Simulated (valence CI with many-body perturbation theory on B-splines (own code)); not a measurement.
**Mc82+: electric-dipole lines**

Level of theory: configuration interaction combined with many-body perturbation theory (CI+MBPT): five valence electrons over a frozen Dirac-Fock core [Ar] 3d10, radial functions for each j: 9 s, 9 p, 8 d, 6 f, 3 g, 1 h, with the one-electron correlation potential Σ1 (screened to all orders), the two-electron term Σ2, the three-electron term Σ3, Breit, model QED; selected single and double excitations, second order for the rest (own B-spline code, finite nucleus).

No measured spectrum was set against this ion. As an estimate, large intervals hold to a few tenths of a per cent, small ones and those within an open d or f shell to about a per cent. Among the levels kept, up to 620 cm⁻¹ of a level comes from second order outside the variational space, and about a tenth of that is noise between levels of different J, which matters for small intervals. The start configuration was taken from a lighter ion of the sequence.

Lines 151 to 200 of 233 in falling wavelength, among levels below 2007.7 eV, chosen from the strongest by gf and those to the six lowest levels. Wavelengths and rates use the calculated energies. Electric multipoles are in the length gauge, E1 and E2 with the static RPA response of the core. Weak lines are less certain than strong ones. Lines between different terms over intervals too small for the method are left out, as are lines whose strength nearly cancels. Where a level lies close to another of its J and parity, the split of strength between their lines is uncertain. The highest levels of a list are the least certain.

Levels are named by their leading jj configuration (3d3/2^4 stands for four electrons in 3d with j = 3/2), which in mixed levels can hold well under half, so a name can repeat and another be missing. Letters in brackets count levels of one name in rising energy.

```tsv
λ vac (nm)	Upper	Lower	A (s⁻¹)	S (a.u.)
1.715	(4s^2 4p1/2 4p3/2 4d5/2) J=5/2 [b]	(4s^2 4p1/2^2 4f7/2) J=7/2	5.71e+07	8.53e-07
1.706	(4s^2 4p1/2 4p3/2 4d5/2) J=7/2 [b]	(4s^2 4p1/2^2 4f7/2) J=7/2	8.32e+08	1.63e-05
1.637	(4s^2 4p1/2 4p3/2 4d5/2) J=7/2 [a]	(4s^2 4p1/2^2 4f5/2) J=5/2	5.97e+07	1.03e-06
1.608	(4s^2 4p1/2 4p3/2 4d5/2) J=3/2 [a]	(4s^2 4p1/2^2 4f5/2) J=5/2	6.88e+08	5.64e-06
1.600	(4s^2 4p1/2 4p3/2 4d5/2) J=5/2 [a]	(4s^2 4p1/2^2 4f5/2) J=5/2	6.17e+09	7.48e-05
1.569	(4s^2 4p1/2 4p3/2 4d5/2) J=5/2 [b]	(4s^2 4p1/2^2 4f5/2) J=5/2	3.21e+09	3.67e-05
1.563	(4s^2 4p1/2 4p3/2^2) J=3/2	(4s^2 4p1/2^2 4d3/2) J=3/2	1.05e+06	7.92e-09
1.561	(4s^2 4p1/2 4p3/2 4d5/2) J=7/2 [b]	(4s^2 4p1/2^2 4f5/2) J=5/2	2.61e+09	3.93e-05
1.551	(4s^2 4p1/2 4p3/2 4d5/2) J=3/2 [b]	(4s^2 4p1/2^2 4f5/2) J=5/2	4.11e+08	3.02e-06
1.546	(4s^2 4p1/2 4p3/2^2) J=5/2	(4s^2 4p1/2^2 4d3/2) J=3/2	1.67e+10	1.82e-04
1.521	(4s^2 4p1/2 4p3/2^2) J=1/2	(4s^2 4p1/2^2 4d3/2) J=3/2	3.16e+07	1.10e-07
1.472	(4s 4p1/2^2 4d3/2^2) J=3/2	(4s^2 4p1/2 4p3/2^2) J=3/2	5.25e+04	3.31e-10
1.454	(4s 4p1/2^2 4d3/2^2) J=5/2	(4s^2 4p1/2 4p3/2^2) J=3/2	2.31e+07	2.11e-07
1.431	(4s 4p1/2^2 4d3/2^2) J=1/2	(4s^2 4p1/2 4p3/2^2) J=3/2	2.02e+07	5.84e-08
1.191	(4s 4p1/2^2 4d3/2^2) J=5/2	(4s^2 4p1/2^2 4f7/2) J=7/2	4.55e+09	2.28e-05
1.129	(4s 4p1/2^2 4d3/2^2) J=3/2	(4s^2 4p1/2^2 4f5/2) J=5/2	9.49e+08	2.70e-06
1.118	(4s 4p1/2^2 4d3/2^2) J=5/2	(4s^2 4p1/2^2 4f5/2) J=5/2	6.68e+09	2.77e-05
1.114	(4s 4p1/2^2 4p3/2 4d3/2) J=5/2 [a]	(4s^2 4p1/2^2 4d5/2) J=5/2	1.43e+09	5.84e-06
1.113	(4s 4p1/2^2 4p3/2 4d3/2) J=3/2 [a]	(4s^2 4p1/2^2 4d5/2) J=5/2	2.51e+08	6.82e-07
1.103	(4s 4p1/2^2 4p3/2 4d3/2) J=7/2	(4s^2 4p1/2^2 4d5/2) J=5/2	1.58e+11	8.38e-04
1.087	(4s 4p1/2^2 4p3/2 4d3/2) J=3/2 [b]	(4s^2 4p1/2^2 4d5/2) J=5/2	1.75e+10	4.43e-05
1.080	(4s 4p1/2^2 4p3/2 4d3/2) J=5/2 [b]	(4s^2 4p1/2^2 4d5/2) J=5/2	1.34e+10	5.01e-05
1.023	(4s^2 4p1/2 4d3/2^2) J=5/2	(4s^2 4p1/2^2 4d5/2) J=5/2	5.48e+08	1.74e-06
0.9882	(4s^2 4p1/2 4d3/2^2) J=3/2	(4s^2 4p1/2^2 4d5/2) J=5/2	2.16e+10	4.11e-05
0.9382	(4s 4p1/2^2 4p3/2 4d3/2) J=5/2 [a]	(4s^2 4p1/2^2 4d3/2) J=3/2	1.66e+11	4.07e-04
0.9379	(4s 4p1/2^2 4p3/2 4d5/2) J=5/2 [a]	(4s^2 4p1/2^2 4d5/2) J=5/2	5.22e+12	1.28e-02
0.9376	(4s 4p1/2^2 4p3/2 4d3/2) J=3/2 [a]	(4s^2 4p1/2^2 4d3/2) J=3/2	1.44e+12	2.35e-03
0.9370	(4s 4p1/2^2 4p3/2 4d3/2) J=1/2 [a]	(4s^2 4p1/2^2 4d3/2) J=3/2	4.87e+10	3.96e-05
0.9357	(4s 4p1/2^2 4p3/2^2) J=5/2	(4s^2 4p1/2^2 4p3/2) J=3/2	7.48e+12	1.82e-02
0.9320	(4s 4p1/2^2 4p3/2 4d5/2) J=7/2 [a]	(4s^2 4p1/2^2 4d5/2) J=5/2	2.17e+12	6.93e-03
0.9298	(4s 4p1/2^2 4p3/2 4d5/2) J=3/2 [a]	(4s^2 4p1/2^2 4d5/2) J=5/2	3.62e+12	5.74e-03
0.9243	(4s 4p1/2^2 4p3/2 4d5/2) J=7/2 [b]	(4s^2 4p1/2^2 4d5/2) J=5/2	2.38e+13	7.42e-02
0.9193	(4s 4p1/2^2 4p3/2 4d3/2) J=3/2 [b]	(4s^2 4p1/2^2 4d3/2) J=3/2	1.95e+13	2.99e-02
0.9162	(4s 4p1/2^2 4p3/2^2) J=1/2	(4s^2 4p1/2^2 4p3/2) J=3/2	1.92e+13	1.46e-02
0.9152	(4s 4p1/2^2 4p3/2^2) J=3/2	(4s^2 4p1/2^2 4p3/2) J=3/2	3.59e+13	5.43e-02
0.9145	(4s 4p1/2^2 4p3/2 4d3/2) J=5/2 [b]	(4s^2 4p1/2^2 4d3/2) J=3/2	3.77e+13	8.54e-02
0.9142	(4s 4p1/2^2 4p3/2 4d5/2) J=3/2 [b]	(4s^2 4p1/2^2 4d5/2) J=5/2	2.24e+13	3.38e-02
0.9132	(4s 4p1/2^2 4p3/2 4d3/2) J=1/2 [b]	(4s^2 4p1/2^2 4d3/2) J=3/2	3.08e+13	2.32e-02
0.9111	(4s 4p1/2^2 4p3/2 4d5/2) J=5/2 [b]	(4s^2 4p1/2^2 4d5/2) J=5/2	1.98e+13	4.43e-02
0.8808	(4s^2 4p1/2 4d3/2 4d5/2) J=7/2 [a]	(4s^2 4p1/2^2 4d5/2) J=5/2	3.05e+10	8.23e-05
0.8787	(4s^2 4p1/2 4d3/2 4d5/2) J=5/2 [a]	(4s^2 4p1/2^2 4d5/2) J=5/2	1.61e+12	3.23e-03
0.8777	(4s^2 4p1/2 4p3/2 4d3/2) J=5/2 [a]	(4s^2 4p1/2^2 4p3/2) J=3/2	7.55e+09	1.51e-05
0.8763	(4s^2 4p1/2 4p3/2 4d3/2) J=3/2 [a]	(4s^2 4p1/2^2 4p3/2) J=3/2	2.98e+12	3.96e-03
0.8762	(4s^2 4p1/2 4p3/2 4d3/2) J=1/2 [a]	(4s^2 4p1/2^2 4p3/2) J=3/2	1.04e+09	6.88e-07
0.8748	(4s^2 4p1/2 4d3/2 4d5/2) J=3/2 [a]	(4s^2 4p1/2^2 4d5/2) J=5/2	7.52e+11	9.94e-04
0.8733	(4s^2 4p1/2 4d3/2^2) J=5/2	(4s^2 4p1/2^2 4d3/2) J=3/2	2.42e+13	4.78e-02
0.8646	(4s^2 4p1/2 4p3/2 4f5/2) J=7/2 [a]	(4s^2 4p1/2^2 4d5/2) J=5/2	8.94e+10	2.28e-04
0.8645	(4s^2 4p1/2 4p3/2 4f5/2) J=5/2 [a]	(4s^2 4p1/2^2 4d5/2) J=5/2	1.25e+11	2.38e-04
0.8631	(4s^2 4p1/2 4p3/2 4f5/2) J=3/2 [a]	(4s^2 4p1/2^2 4d5/2) J=5/2	4.34e+11	5.50e-04
0.8629	(4s^2 4p1/2 4p3/2 4f5/2) J=7/2 [b]	(4s^2 4p1/2^2 4d5/2) J=5/2	3.87e+13	9.82e-02
```

The run behind this took 3.9 min of wall time on one thread of Arm Neoverse V1. The host was shared with other jobs, which can slow a run.
